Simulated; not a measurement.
Question: Species: Np IV. Configuration: [Xe] 4f14 5d10 5f4 6s1.5 6p6 6f0.5 (fractional occupations, a model configuration). Calculated with a radial shooting solver on a logarithmic mesh with Libxc functionals: scalar-relativistic Kohn-Sham, RPBE, spin-polarised, spherical densities, point nucleus; open shells are filled with parallel spins first (spin-orbit coupling, left out, can overturn this in heavy ions). Some entries of the table are withheld. Estimate them.

orbital  occ.  eigenvalue (eV)  <r^2> (bohr^2)  <1/r> (bohr^-1)
1s up       1        -119261.3       0.0002532            125.6
1s down     1        -119261.3       0.0002532            125.6
2s up       1        -22414.27        0.003780            29.57
2s down     1        -22414.24        0.003780            29.57
2p up       3        -18538.57        0.003405            24.49
2p down     3        -18538.55        0.003405            24.49
3s up       1        -5700.759         0.02422            10.88
3s down     1        -5700.334         0.02421            10.88
3p up       3        -4628.483         0.02611            9.458
3p down     3        -4628.038         0.02611            9.458
3d up       5        -3718.037         0.02177            8.764
3d down     5        -3717.691         0.02176            8.764
4s up       1        -1483.538          0.1115            4.750
4s down     1        -1483.245          0.1116            4.750
4p up       3        -1133.642          0.1307            4.163
4p down     3        -1133.395          0.1307            4.163
4d up       5        -788.1998          0.1425            3.761
4d down     5        -787.9278          0.1425            3.761
4f up       7        -424.0513          0.1411            3.418
4f down     7        -423.6281          0.1410            3.418
5s up       1        -353.6481          0.4767            2.146
5s down     1        -352.2687          0.4748            2.151
5p up       3        -245.2581          0.6083            1.846
5p down     3        -243.3946          0.6048            1.853
5d up       5        -132.8022          0.8441            1.534
5d down     5        -130.3620          0.8378            1.542
6s up       1         -77.7951           2.241           0.9299
6s down   0.5         -74.8901           2.275           0.9220
6p up       3         -50.7990           3.280           0.7537
6p down     3         -48.5303           3.377           0.7406
5f up       4         -31.9219           2.045              (1)
5f down     0         -29.1612           2.140              (2)
6d up       0         -25.2971           6.536           0.5279
7s up       0         -24.1439             (3)           0.4021
6d down     0         -24.0719           6.846           0.5118
7s down     0         -23.3792             (4)           0.3989
6f up     0.5              (5)           26.61           0.2557

Answer: 
(1) 5f up <1/r> (bohr^-1): 1.003
(2) 5f down <1/r> (bohr^-1): 0.9932
(3) 7s up <r^2> (bohr^2): 11.12
(4) 7s down <r^2> (bohr^2): 11.20
(5) 6f up eigenvalue (eV): -10.5902

The run behind this took 0.56 s (wall time) on one thread (processor not recorded).
